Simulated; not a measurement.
All-electron atom: Sg+ in [Rn] 5f14 6d3 7s2 (the NIST ground configuration). Calculated with a radial shooting solver on a logarithmic mesh with Libxc functionals: scalar-relativistic Kohn-Sham, LDA (Slater exchange, VWN5 correlation), spin-polarised, spherical densities, point nucleus; open shells are filled with parallel spins first (spin-orbit coupling, left out, can overturn this in heavy ions); hard spherical wall at 2 bohr.

Normalised radial functions P(r) = r R(r), r in bohr:

r	6p up	6f up
0.001194	0.0066	0.0000
0.001554	0.0098	0.0000
0.002024	0.0147	0.0000
0.002635	0.0218	0.0000
0.003459	0.0325	0.0000
0.004504	0.0474	0.0000
0.005864	0.0681	0.0000
0.007636	0.0959	0.0001
0.009943	0.1310	0.0003
0.01295	0.1713	0.0008
0.01686	0.2102	0.0021
0.02213	0.2345	0.0053
0.02882	0.2210	0.0125
0.03752	0.1470	0.0284
0.04886	0.0026	0.0609
0.06362	-0.1808	0.1217
0.08284	-0.3103	0.2222
0.1079	-0.2605	0.3613
0.1416	0.0256	0.5078
0.1844	0.3581	0.5658
0.2401	0.4055	0.4290
0.3126	0.0050	0.0464
0.407	-0.5185	-0.4715
0.53	-0.5747	-0.8413
0.6901	0.0202	-0.7662
0.9059	0.8176	-0.1377
1.18	1.1715	0.7476
1.536	0.8765	1.1469
2	0.0000	0.0000

6p up: eigenvalue 7.797 eV, 4 radial nodes at r = 0.0491, 0.139, 0.313, 0.686 bohr, <r> = 1.18 bohr, 90 % of the charge inside 1.57 bohr. 6f up (empty): eigenvalue 144.52 eV, 2 radial nodes at r = 0.320, 0.945 bohr, <r> = 1.21 bohr, 90 % of the charge inside 1.69 bohr.

Run time: the run behind this needed 0.53 s (wall time) on one thread (processor not recorded).
